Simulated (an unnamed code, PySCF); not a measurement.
C2H6O2, charge -1, doublet, at the geometry of the source list (a state made from the parent by changing its charge; the spin is typed, not shown lowest) (in this run its highest filled SCF level lies above zero, so its values depend strongly on the basis, on diffuse functions most of all). Base run: PBE0/def2-SVP run with PySCF.

The PySCF input:
```python
from pyscf import gto, scf, dft

mol = gto.Mole()
mol.atom = '''
    O     1.30260000   -0.68770000    0.16370000
    C     0.54770000    0.48680000   -0.07300000
    C    -0.89320000    0.05090000   -0.34010000
    O    -1.44480000   -0.61330000    0.76470000
    H     2.21430000   -0.44810000    0.34940000
    H     0.57520000    1.14410000    0.80610000
    H     0.93500000    1.03380000   -0.94260000
    H    -1.51960000    0.92540000   -0.52550000
    H    -0.90580000   -0.59780000   -1.22740000
    H    -0.81140000   -1.29420000    1.02450000
'''
mol.basis = 'def2-svp'
mol.charge = -1
mol.spin = 1
mol.verbose = 4
mol.build()

mf = dft.UKS(mol)
mf.xc = 'pbe0'
mf.kernel()
```

The same geometry, method and basis name were run in the unnamed code and PySCF, at each program's defaults and at the settings that a row names. The base is PySCF at its defaults. Differences at the defaults can come from grids, fitting, cores and function types together.

```json
[
 {"code and settings": "PySCF, defaults (exact integrals, its default grid, spherical functions)", "ΔE vs base (mEh)": "0.000", "basis functions": "86", "E (Eh)": "-229.70483", "SCF cycles": "14"},
 {"code and settings": "unnamed code, defaults (factorised integrals, its default grid, spherical functions)", "ΔE vs base (mEh)": "0.003", "basis functions": "86", "E (Eh)": "-229.70483", "SCF cycles": "-"},
 {"code and settings": "PySCF, density fitting with def2-universal-jkfit", "ΔE vs base (mEh)": "-0.024", "basis functions": "86", "E (Eh)": "-229.70486", "SCF cycles": "14"},
 {"code and settings": "PySCF, fine grid", "ΔE vs base (mEh)": "-0.003", "basis functions": "86", "E (Eh)": "-229.70483", "SCF cycles": "14"},
 {"code and settings": "unnamed code, high accuracy", "ΔE vs base (mEh)": "-0.003", "basis functions": "86", "E (Eh)": "-229.70483", "SCF cycles": "-"}
]
```

Open shells are given as the SCF converged; they aren't shown to be the lowest states, and a large step between rows can be another state.
